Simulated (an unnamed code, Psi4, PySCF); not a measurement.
Molecule: NH4, net charge 0, doublet state. SMILES: N.[H]
Structure (B3LYP-D3(BJ)/def2-TZVP (unnamed code) minimum search):
```xyz
5

N      0.1718     0.2172     0.1794
H     -0.2917    -0.4540     0.7796
H     -0.5334     0.6893    -0.3733
H      0.7830    -0.2884    -0.4502
H     -1.1605    -1.4673    -1.2118
```
Charge 0, spin multiplicity 2.

Wanted: atomisation energy, in kcal/mol. Conventions: spin-orbit terms left out; frozen cores in correlated levels; LANL2DZ all-electron up to Ne; no dispersion term unless named; UHF or UKS for open shells; atomisation electronic, to ground-state atoms; 6-31G* and kin with 6d, 5d where marked; 6-311+G** with 5d; non-relativistic. CBS marks a two-point X^-3 extrapolation of the correlation energy; Hartree-Fock from the larger set. First-principles rows: single points at B3LYP-D3(BJ) geometries (unnamed code).

Coupled cluster (unnamed code) is a level with limits of its own, used here on species with T1 under 0.025 (0.045 for open shells) and stable references: CCSD(T)/CBS(def2-TZVPPD,def2-QZVPPD).

Value to compare with, CCSD(T)/CBS(def2-TZVPPD,def2-QZVPPD) (unnamed code): 296.9 kcal/mol.

```json
[
 {"level": "HF/STO-3G", "program": "unnamed code", "atomisation energy (kcal/mol)": "208.8", "difference": "-88.1"},
 {"level": "HF/6-31G*", "program": "unnamed code", "atomisation energy (kcal/mol)": "188.7", "difference": "-108.2"},
 {"level": "SVWN5/6-31G*", "program": "unnamed code", "atomisation energy (kcal/mol)": "332.1", "difference": "35.2"},
 {"level": "PBE/6-31G*", "program": "unnamed code", "atomisation energy (kcal/mol)": "293.0", "difference": "-3.9"},
 {"level": "B3LYP/LANL2DZ", "program": "unnamed code", "atomisation energy (kcal/mol)": "285.3", "difference": "-11.6"},
 {"level": "B3LYP/6-31G*", "program": "unnamed code", "atomisation energy (kcal/mol)": "291.6", "difference": "-5.3"},
 {"level": "B3LYP/cc-pVDZ", "program": "unnamed code", "atomisation energy (kcal/mol)": "291.0", "difference": "-5.9"},
 {"level": "PBE0/6-31G*", "program": "unnamed code", "atomisation energy (kcal/mol)": "285.2", "difference": "-11.7"},
 {"level": "PBE0/6-311+G**", "program": "unnamed code", "atomisation energy (kcal/mol)": "291.6", "difference": "-5.3"},
 {"level": "M06-2X/6-31G* (5d)", "program": "PySCF", "atomisation energy (kcal/mol)": "285.2", "difference": "-11.7"},
 {"level": "M06-2X/6-311+G**", "program": "PySCF", "atomisation energy (kcal/mol)": "291.3", "difference": "-5.6"},
 {"level": "wB97X-D/6-311+G**", "program": "Psi4", "atomisation energy (kcal/mol)": "292.5", "difference": "-4.4"},
 {"level": "MP2/6-311+G**", "program": "unnamed code", "atomisation energy (kcal/mol)": "273.5", "difference": "-23.4"},
 {"level": "B3PW91/6-31G* (5d)", "program": "PySCF", "atomisation energy (kcal/mol)": "287.2", "difference": "-9.7"},
 {"level": "r2SCAN-D4/def2-TZVPD", "program": "unnamed code + dftd4", "atomisation energy (kcal/mol)": "294.4", "difference": "-2.5"},
 {"level": "B3LYP/def2-TZVPD", "program": "unnamed code", "atomisation energy (kcal/mol)": "299.7", "difference": "2.8"},
 {"level": "B3LYP-D3(BJ)/def2-TZVPD", "program": "unnamed code + dftd3", "atomisation energy (kcal/mol)": "301.0", "difference": "4.1"}
]
```

Among the 14 habitual levels, HF/6-31G* lies farthest from CCSD(T)/CBS(def2-TZVPPD,def2-QZVPPD) (unnamed code) (-108.2 kcal/mol); 1 of 14 lie above it, and their mean absolute difference is 23.6 kcal/mol, the median 10.6. One case shows no general order.

The levels are drawn from those run, B3LYP/6-31G* more often than the rest, none by its result; left out are runs that failed, that the program found above a lower state of the same kind, or whose <S^2> lies over 0.5 above the pure value.
